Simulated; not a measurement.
The numbers below are computed, except where a source is named.
Task: Po IV, 81 electrons, occupied as [Hg] 6p1 (the NIST ground configuration). Code: a radial shooting solver on a logarithmic mesh with Libxc functionals. Model: scalar-relativistic Kohn-Sham, PBE, spin-polarised, spherical densities, finite nucleus; open shells are filled with parallel spins first (spin-orbit coupling, left out, can overturn this in heavy ions); Fermi nuclear charge, rms radius 5.5628 fm. Some entries of the table are withheld. Estimate them.

orbital,occ.,eigenvalue (hartree),r(max) (bohr),<r> (bohr)
1s up,1,-3426.511,0.009481,0.01554
1s down,1,-3426.510,0.009481,0.01554
2s up,1,-619.3690,0.05526,0.06539
2s down,1,-619.3687,0.05526,0.06539
2p up,3,-528.7129,0.04622,0.05968
2p down,3,-528.7123,0.04622,0.05968
3s up,1,-151.1424,0.1559,0.1687
3s down,1,-151.1419,0.1559,0.1687
3p up,3,-125.3180,0.1565,0.1711
3p down,3,-125.3175,0.1565,0.1711
3d up,5,-99.72162,0.1275,0.1551
3d down,5,-99.72115,0.1275,0.1551
4s up,1,-35.97492,0.3496,0.3701
4s down,1,-35.97414,0.3496,0.3701
4p up,3,-27.51092,0.3697,0.3954
4p down,3,-27.51008,0.3697,0.3954
4d up,5,-17.94219,0.3748,0.4143
4d down,5,-17.94124,0.3748,0.4143
4f up,7,-7.43867,0.3346,0.4289
4f down,7,-7.43758,0.3346,0.4289
5s up,1,-7.38272,0.7531,0.8094
5s down,1,-7.38038,0.7531,0.8093
5p up,3,(1),0.8393,0.9203
5p down,3,(2),0.8394,0.9198
5d up,5,-2.28502,0.9964,1.165
5d down,5,-2.27801,0.9957,1.160
6s up,1,-1.61712,1.746,1.930
6s down,1,-1.58650,1.736,1.923
6p up,1,-1.11816,2.113,2.361
6p down,0,-1.08343,2.108,2.363

Result: 
(1) 5p up eigenvalue (hartree): -4.97263
(2) 5p down eigenvalue (hartree): -4.97008

Run time: the run behind this took 0.31 s of wall time on one thread (processor not recorded).
